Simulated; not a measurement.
Molecular dynamics of CH$_{2}$F$_{2}$Mg

The input (input.yaml):

```yaml
crystal:
  periodic: [false, false, false]
  atoms:
    - { symbol: F, position_ang: [-1.363381, 0.869349, 0.065035] }
    - { symbol: C, position_ang: [0.047133, 0.788217, 0.11919] }
    - { symbol: Mg, position_ang: [0.22727, -1.284355, -0.180168] }
    - { symbol: F, position_ang: [0.259558, -3.027675, -0.437144] }
    - { symbol: H, position_ang: [0.455831, 1.457305, -0.658736] }
    - { symbol: H, position_ang: [0.373588, 1.197159, 1.091833] }
basis:
  gaussian: { orbitals: def2-SVP }
hamiltonian:
  xc: pbe0
md:
  timestep: 0.5
  n_steps: 100
  ensemble: nve
  temperature: 1000.0
  initial_velocities: maxwell_boltzmann
  seed: 471807
scf:
  lower_state_search: "off"
```

Launched with:

```bash
$ dft run input.yaml --threads 1 --pin off --max-ram 2048MiB --backend cpu --events-out ev --progress --plain --runs-dir out
```

It starts from a relaxed structure.

Output, in part (one step line in 2, the closing report, with atoms numbered from 0):

```
md step     0: t =     0.00 fs  T =  1000.0 K  F+E_penalty+E_count = -11932.41777458 eV  E_kin = 0.517040 eV  conserved = -11931.90073458 eV  (14 SCF iters)
md step     2: t =     1.00 fs  T =   885.8 K  F+E_penalty+E_count = -11932.35745347 eV  E_kin = 0.457999 eV  conserved = -11931.89945406 eV  (20 SCF iters)
md step     4: t =     2.00 fs  T =   659.3 K  F+E_penalty+E_count = -11932.23878783 eV  E_kin = 0.340876 eV  conserved = -11931.89791186 eV  (21 SCF iters)
md step     6: t =     3.00 fs  T =   495.0 K  F+E_penalty+E_count = -11932.15310207 eV  E_kin = 0.255916 eV  conserved = -11931.89718656 eV  (21 SCF iters)
md step     8: t =     4.00 fs  T =   480.4 K  F+E_penalty+E_count = -11932.14587653 eV  E_kin = 0.248407 eV  conserved = -11931.89746990 eV  (22 SCF iters)
md step    10: t =     5.00 fs  T =   581.7 K  F+E_penalty+E_count = -11932.19943565 eV  E_kin = 0.300775 eV  conserved = -11931.89866067 eV  (22 SCF iters)
md step    12: t =     6.00 fs  T =   661.5 K  F+E_penalty+E_count = -11932.24215064 eV  E_kin = 0.342036 eV  conserved = -11931.90011458 eV  (21 SCF iters)
md step    14: t =     7.00 fs  T =   573.8 K  F+E_penalty+E_count = -11932.19673972 eV  E_kin = 0.296700 eV  conserved = -11931.90003926 eV  (21 SCF iters)
md step    16: t =     8.00 fs  T =   363.4 K  F+E_penalty+E_count = -11932.08528470 eV  E_kin = 0.187882 eV  conserved = -11931.89740227 eV  (21 SCF iters)
md step    18: t =     9.00 fs  T =   314.7 K  F+E_penalty+E_count = -11932.05910677 eV  E_kin = 0.162696 eV  conserved = -11931.89641121 eV  (14 SCF iters)
md step    20: t =    10.00 fs  T =   518.6 K  F+E_penalty+E_count = -11932.16754688 eV  E_kin = 0.268149 eV  conserved = -11931.89939769 eV  (21 SCF iters)
md step    22: t =    11.00 fs  T =   675.7 K  F+E_penalty+E_count = -11932.25027160 eV  E_kin = 0.349343 eV  conserved = -11931.90092819 eV  (21 SCF iters)
md step    24: t =    12.00 fs  T =   593.7 K  F+E_penalty+E_count = -11932.20658077 eV  E_kin = 0.306956 eV  conserved = -11931.89962497 eV  (22 SCF iters)
md step    26: t =    13.00 fs  T =   385.0 K  F+E_penalty+E_count = -11932.09695665 eV  E_kin = 0.199041 eV  conserved = -11931.89791543 eV  (22 SCF iters)
md step    28: t =    14.00 fs  T =   239.2 K  F+E_penalty+E_count = -11932.02075233 eV  E_kin = 0.123658 eV  conserved = -11931.89709394 eV  (14 SCF iters)
md step    30: t =    15.00 fs  T =   255.1 K  F+E_penalty+E_count = -11932.02925103 eV  E_kin = 0.131883 eV  conserved = -11931.89736802 eV  (14 SCF iters)
md step    32: t =    16.00 fs  T =   399.8 K  F+E_penalty+E_count = -11932.10537794 eV  E_kin = 0.206727 eV  conserved = -11931.89865074 eV  (22 SCF iters)
md step    34: t =    17.00 fs  T =   525.1 K  F+E_penalty+E_count = -11932.17178579 eV  E_kin = 0.271481 eV  conserved = -11931.90030466 eV  (21 SCF iters)
md step    36: t =    18.00 fs  T =   464.5 K  F+E_penalty+E_count = -11932.14044761 eV  E_kin = 0.240148 eV  conserved = -11931.90030003 eV  (21 SCF iters)
md step    38: t =    19.00 fs  T =   260.8 K  F+E_penalty+E_count = -11932.03216923 eV  E_kin = 0.134851 eV  conserved = -11931.89731802 eV  (22 SCF iters)
md step    40: t =    20.00 fs  T =   233.5 K  F+E_penalty+E_count = -11932.01695875 eV  E_kin = 0.120749 eV  conserved = -11931.89620966 eV  (14 SCF iters)
md step    42: t =    21.00 fs  T =   486.7 K  F+E_penalty+E_count = -11932.15103956 eV  E_kin = 0.251641 eV  conserved = -11931.89939840 eV  (22 SCF iters)
md step    44: t =    22.00 fs  T =   700.9 K  F+E_penalty+E_count = -11932.26333063 eV  E_kin = 0.362375 eV  conserved = -11931.90095544 eV  (22 SCF iters)
md step    46: t =    23.00 fs  T =   674.6 K  F+E_penalty+E_count = -11932.24848534 eV  E_kin = 0.348800 eV  conserved = -11931.89968511 eV  (21 SCF iters)
md step    48: t =    24.00 fs  T =   514.5 K  F+E_penalty+E_count = -11932.16402380 eV  E_kin = 0.266008 eV  conserved = -11931.89801531 eV  (21 SCF iters)
md step    50: t =    25.00 fs  T =   405.3 K  F+E_penalty+E_count = -11932.10675266 eV  E_kin = 0.209579 eV  conserved = -11931.89717363 eV  (21 SCF iters)
md step    52: t =    26.00 fs  T =   448.1 K  F+E_penalty+E_count = -11932.12908383 eV  E_kin = 0.231706 eV  conserved = -11931.89737806 eV  (14 SCF iters)
md step    54: t =    27.00 fs  T =   617.8 K  F+E_penalty+E_count = -11932.21804659 eV  E_kin = 0.319444 eV  conserved = -11931.89860282 eV  (21 SCF iters)
md step    56: t =    28.00 fs  T =   771.6 K  F+E_penalty+E_count = -11932.29926274 eV  E_kin = 0.398944 eV  conserved = -11931.90031891 eV  (21 SCF iters)
md step    58: t =    29.00 fs  T =   733.9 K  F+E_penalty+E_count = -11932.28000715 eV  E_kin = 0.379445 eV  conserved = -11931.90056231 eV  (21 SCF iters)
md step    60: t =    30.00 fs  T =   520.7 K  F+E_penalty+E_count = -11932.16693032 eV  E_kin = 0.269244 eV  conserved = -11931.89768643 eV  (22 SCF iters)
md step    62: t =    31.00 fs  T =   445.8 K  F+E_penalty+E_count = -11932.12660860 eV  E_kin = 0.230499 eV  conserved = -11931.89610964 eV  (14 SCF iters)
md step    64: t =    32.00 fs  T =   659.5 K  F+E_penalty+E_count = -11932.24010650 eV  E_kin = 0.340982 eV  conserved = -11931.89912465 eV  (21 SCF iters)
md step    66: t =    33.00 fs  T =   862.1 K  F+E_penalty+E_count = -11932.34683805 eV  E_kin = 0.445763 eV  conserved = -11931.90107480 eV  (21 SCF iters)
md step    68: t =    34.00 fs  T =   816.5 K  F+E_penalty+E_count = -11932.32215926 eV  E_kin = 0.422185 eV  conserved = -11931.89997462 eV  (22 SCF iters)
md step    70: t =    35.00 fs  T =   608.4 K  F+E_penalty+E_count = -11932.21276137 eV  E_kin = 0.314577 eV  conserved = -11931.89818455 eV  (22 SCF iters)
md step    72: t =    36.00 fs  T =   433.9 K  F+E_penalty+E_count = -11932.12148833 eV  E_kin = 0.224320 eV  conserved = -11931.89716804 eV  (14 SCF iters)
md step    74: t =    37.00 fs  T =   414.1 K  F+E_penalty+E_count = -11932.11133260 eV  E_kin = 0.214081 eV  conserved = -11931.89725171 eV  (14 SCF iters)
md step    76: t =    38.00 fs  T =   538.3 K  F+E_penalty+E_count = -11932.17679975 eV  E_kin = 0.278348 eV  conserved = -11931.89845130 eV  (22 SCF iters)
md step    78: t =    39.00 fs  T =   665.5 K  F+E_penalty+E_count = -11932.24439748 eV  E_kin = 0.344091 eV  conserved = -11931.90030599 eV  (21 SCF iters)
md step    80: t =    40.00 fs  T =   601.7 K  F+E_penalty+E_count = -11932.21193839 eV  E_kin = 0.311085 eV  conserved = -11931.90085302 eV  (21 SCF iters)
md step    82: t =    41.00 fs  T =   331.6 K  F+E_penalty+E_count = -11932.06941684 eV  E_kin = 0.171431 eV  conserved = -11931.89798565 eV  (22 SCF iters)
md step    84: t =    42.00 fs  T =   174.3 K  F+E_penalty+E_count = -11931.98594870 eV  E_kin = 0.090099 eV  conserved = -11931.89584976 eV  (15 SCF iters)
md step    86: t =    43.00 fs  T =   336.2 K  F+E_penalty+E_count = -11932.07257304 eV  E_kin = 0.173841 eV  conserved = -11931.89873215 eV  (22 SCF iters)
md step    88: t =    44.00 fs  T =   535.2 K  F+E_penalty+E_count = -11932.17768964 eV  E_kin = 0.276734 eV  conserved = -11931.90095567 eV  (22 SCF iters)
md step    90: t =    45.00 fs  T =   506.1 K  F+E_penalty+E_count = -11932.16164718 eV  E_kin = 0.261687 eV  conserved = -11931.89996020 eV  (22 SCF iters)
md step    92: t =    46.00 fs  T =   318.0 K  F+E_penalty+E_count = -11932.06259740 eV  E_kin = 0.164443 eV  conserved = -11931.89815485 eV  (22 SCF iters)
md step    94: t =    47.00 fs  T =   165.8 K  F+E_penalty+E_count = -11931.98285914 eV  E_kin = 0.085734 eV  conserved = -11931.89712528 eV  (21 SCF iters)
md step    96: t =    48.00 fs  T =   171.9 K  F+E_penalty+E_count = -11931.98606974 eV  E_kin = 0.088869 eV  conserved = -11931.89720086 eV  (14 SCF iters)
md step    98: t =    49.00 fs  T =   327.2 K  F+E_penalty+E_count = -11932.06755240 eV  E_kin = 0.169196 eV  conserved = -11931.89835676 eV  (22 SCF iters)
md step   100: t =    50.00 fs  T =   495.7 K  F+E_penalty+E_count = -11932.15643221 eV  E_kin = 0.256286 eV  conserved = -11931.90014639 eV  (21 SCF iters)
Total energy: -11932.15647211 eV, -438.4986624439 hartree
Atom 0 at    -1.369058     0.911023     0.073062 Å, force     0.131498     0.051243    -0.296215 eV/Å
Atom 1 at     0.045168     0.890325     0.008211 Å, force     0.456043     0.322177     0.920090 eV/Å
Atom 2 at     0.201599    -1.334901    -0.014627 Å, force     0.163834    -0.188668    -0.774781 eV/Å
Atom 3 at     0.300092    -3.089386    -0.568879 Å, force    -0.115356     1.345982     0.591154 eV/Å
Atom 4 at     0.415023     1.557415    -0.820109 Å, force    -0.460423    -0.732380     0.073614 eV/Å
Atom 5 at     0.399836     1.476779     0.915657 Å, force    -0.175596    -0.798353    -0.513861 eV/Å
Dipole moment:     0.230344     0.323177     0.340847 e Å
```

The run went to its last step. The conserved energy stayed within 0.81 meV per atom of its start (net change 0.098 meV per atom), so the integration is sound. A run of 0.05 ps of so small a system gives no equilibrium averages.

The same pairs are bonded in the first frame and the last. Pairs count as bonded within 1.25 times the sum of covalent radii (0.12 Å more for H–H).

Last frame:

```xyz
6
Properties=species:S:1:pos:R:3
F -1.369 0.911 0.073
C 0.045 0.890 0.008
Mg 0.202 -1.335 -0.015
F 0.300 -3.089 -0.569
H 0.415 1.557 -0.820
H 0.400 1.477 0.916
```

Time of the run: 3.9 min on 1 thread of Arm Neoverse N1, with other jobs on the host, peak memory 0.24 GiB.
